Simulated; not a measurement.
Basis-set extrapolation for C₃H₅FOSi, SMILES `C/C(F)=C1\O[SiH2]1` (PBE0-D4/def2-TZVP geometry, frozen core). Multiplicity 1, RHF reference.

|  | def2-TZVPP | def2-QZVPP |
| --- | --- | --- |
| HF | -579.821892 | -579.844150 |
| MP2 correlation | -1.081482 | -1.164473 |
| CCSD(T) correlation | -1.159932 | not run |

Energies in hartree. Use E(X) = E(∞) + A·exp(−7.88·√X) for Hartree–Fock and E(X) = E(∞) + B·X^(−2.97) for correlation, with X = 3 and 4, and add CCSD(T) minus MP2 of the smaller set to the MP2 limit.

**Question.** What is the CCSD(T) energy at the basis-set limit?

**Answer.** HF limit: -579.844150 + (-0.022258) × 0.13774 = -579.84722. MP2 limit: -1.164473 + (-0.082991) × 0.74074 = -1.22595. Higher-order term: -1.159932 − (-1.081482) = -0.07845. Total: -581.15162 hartree, 106.5 kcal/mol below CCSD(T)/def2-TZVPP.

Wall times of runs on this molecule (11 atoms): PBE0-D4/def2-TZVPP single point, 3.2 s; CCSD(T)/def2-TZVPP single point, 3.9 min. They ran on 4 threads of Arm Neoverse V1. The hosts were shared, and the program was a development build.
